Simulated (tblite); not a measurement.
Species: C₆H₁₅N (charge +1 and doublet state).
Bonds: C1–C2, C2–C3, C3–C4, C3–C5, C3–C6, C6–N7. Hydrogens: H8, H9, H10 on C1; H11, H12 on C2; H13, H14, H15 on C4; H16, H17, H18 on C5; H19, H20 on C6; H21, H22 on N7.

Structure optimised with GFN2-xTB, isolated species. This method treats the open shell by occupation alone, without spin polarisation.

**Question.** List the bond lengths, angles and torsions at this level.

**Answer.** 
```
                   bond  length (Å)
                  C1–C2       1.516
                  C2–C3       1.524
           C3–C4, C3–C5       1.519
                  C3–C6       1.637
                  C6–N7       1.376
   C1–H8, C1–H9, C1–H10       1.089
         C2–H11, C2–H12       1.095
C4–H13 and 5 like bonds       1.088
         C6–H19, C6–H20       1.093
                 N7–H21       1.009
                 N7–H22       1.008
```

Bonds in one row agree within 0.01 Å and their mean is given. A selection of angles:
```
     angle  degrees
  C2–C1–H8    111.5
  C2–C1–H9    109.6
  H8–C1–H9    106.5
  C1–C2–C3    116.8
 C1–C2–H11    109.9
 C1–C2–H12    107.4
 C3–C2–H11    110.0
 C3–C2–H12    106.2
H11–C2–H12    105.8
  C2–C3–C4    113.6
  C2–C3–C5    111.3
  C2–C3–C6    105.0
  C4–C3–C5    111.8
  C4–C3–C6    108.5
  C5–C3–C6    106.1
 C3–C4–H13    109.2
 C3–C4–H14    111.5
H13–C4–H14    107.3
H14–C4–H15    109.0
  C3–C6–N7    114.6
 C3–C6–H19    102.3
 C3–C6–H20    106.8
 N7–C6–H19    110.8
H19–C6–H20    111.3
 C6–N7–H21    120.1
 C6–N7–H22    120.9
H21–N7–H22    117.0
```

Torsions: C1–C2–C3–C4 46° (synclinal); C2–C3–C6–N7 177° (antiperiplanar). The mirror-image conformer, all signs reversed, is as good.

Of the pairs four or more bonds apart, H8···H19 is among the closest relative to their van der Waals radii: 2.05 Å, 86 % of the sum of Bondi's values. The C–C distances run from 1.516 Å (C1–C2, drawn single) to 1.637 Å (C3–C6, drawn single), a spread of 0.121 Å. N7 (nitrogen bonded to C and 2 H) is almost planar (angles 120.9°, 120.1° and 117.0°, sum 358.1°, 0.09 Å off the plane of its three neighbours).

Point group: C1 (no symmetry element, even within 0.4 Å). Its GFN2-xTB frequencies are all real (lowest 78 cm⁻¹). Torsions: C1–C2–C3–C4 46°, C2–C3–C6–N7 177°, C3–C6–N7–H -69° and 95°. 3 starts were optimised and ended at 0.00, 0.51 and 0.52 kcal/mol (GFN2-xTB); the lowest of these is shown.

The numbers are calculated, not measured.

Wall times with 22 atoms in the input: GFN2-xTB geometry optimisation, 0.51 s; GFN2-xTB harmonic vibrations run, 0.77 s. They ran on one thread of Arm Neoverse V1. This isn't a like-for-like benchmark. The hosts were shared, so the times are rough.
